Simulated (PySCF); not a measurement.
This PySCF input asks for the NMR shieldings of `InChI=1S/C7H10B/c1-7-5-3-4-6-8(7)2/h3-6H,1-2H3/q-1`; the geometry comes from GFN2-xTB.

```python
import basis_set_exchange as bse
import numpy as np
from pyscf import gto, dft
from pyscf.prop import nmr

atoms = """
C    -1.100959   -2.015234   -0.154149
B    -0.021742   -0.811059   -0.058661
C     1.458393   -1.051045   -0.055150
C     2.338477    0.010763    0.031837
C     1.891064    1.322176    0.118664
C     0.530585    1.613986    0.121860
C    -0.442382    0.636653    0.039894
C    -1.889311    1.081905    0.044821
H    -1.814265   -1.863044   -0.968723
H    -0.634061   -2.989551   -0.318889
H    -1.692785   -2.099598    0.762070
H     1.911640   -2.046284   -0.120719
H     3.419636   -0.160912    0.035294
H     2.613252    2.135084    0.186932
H     0.242332    2.668289    0.194332
H    -2.373182    0.854336   -0.910791
H    -1.988472    2.158655    0.218839
H    -2.456981    0.561197    0.820885
"""
names = dict.fromkeys(["C", "B", "H"], "pcSseg-1")
basis = {el: gto.basis.parse(bse.get_basis(n, elements=[el], fmt="nwchem")) for el, n in names.items()}
mol = gto.M(atom=atoms, basis=basis, charge=-1, verbose=0)
mf = dft.RKS(mol, xc="PBE0")
mf.grids.level = 2
mf.grids.alignment = dft.numint.BLKSIZE   # the property module wants whole blocks of grid points
mf.conv_tol = 1e-9
mf.kernel()

calc = nmr.RKS(mf)   # GIAO
C = mf.mo_coeff
Co = C[:, mf.mo_occ > 0]
resp = mf.gen_response(singlet=True, hermi=2)
def vind(x):   # induced exchange potential for any number of trial vectors
    d = np.einsum("pi,xij,qj->xpq", C, 2 * x.reshape(-1, C.shape[1], Co.shape[1]), Co, optimize=True)
    return np.einsum("xpq,pi,qj->xij", resp(d - d.transpose(0, 2, 1)), C, Co, optimize=True).ravel()
mo1, _ = nmr.rhf.solve_mo1(calc, with_cphf=vind)
sigma = calc.kernel(mo1)
for i, s in enumerate(sigma):   # ppm
    w = np.linalg.eigvalsh((s + s.T) / 2)
    print("%2d %-2s iso %8.1f  s11 %8.1f  s22 %8.1f  s33 %8.1f" % (i, mol.atom_pure_symbol(i), w.mean(), *w))
```

**Question.** What are the results?

**Answer.** 
```
 0 C  iso    181.9  s11    176.7  s22    180.5  s33    188.5
 1 B  iso     72.2  s11     26.4  s22     57.1  s33    133.2
 2 C  iso     58.7  s11    -62.0  s22     73.1  s33    165.1
 3 C  iso     52.4  s11    -61.9  s22     58.4  s33    160.7
 4 C  iso     77.0  s11    -21.7  s22     94.3  s33    158.4
 5 C  iso     51.4  s11    -55.1  s22     71.4  s33    138.0
 6 C  iso     52.5  s11    -73.5  s22     47.9  s33    183.2
 7 C  iso    157.9  s11    135.0  s22    155.3  s33    183.5
 8 H  iso     31.3  s11     26.8  s22     30.7  s33     36.5
 9 H  iso     31.5  s11     27.0  s22     30.2  s33     37.3
10 H  iso     31.3  s11     27.2  s22     30.0  s33     36.7
11 H  iso     25.3  s11     23.2  s22     23.5  s33     29.3
12 H  iso     24.6  s11     21.3  s22     25.1  s33     27.5
13 H  iso     25.9  s11     22.4  s22     27.1  s33     28.1
14 H  iso     24.8  s11     21.9  s22     24.0  s33     28.4
15 H  iso     29.1  s11     24.8  s22     28.1  s33     34.5
16 H  iso     30.1  s11     26.2  s22     29.7  s33     34.6
17 H  iso     29.2  s11     24.5  s22     29.1  s33     34.0
```

These numbers come from an equivalent density-fitted implementation of the same equations, which agrees with the script to about 0.01 ppm for H and up to a few tenths of a ppm for heavy atoms, so last digits may differ.

Size and cost of the density-fitted run: 186 basis functions, 27 s wall time on 1 thread of an Arm Neoverse V2, shared host.
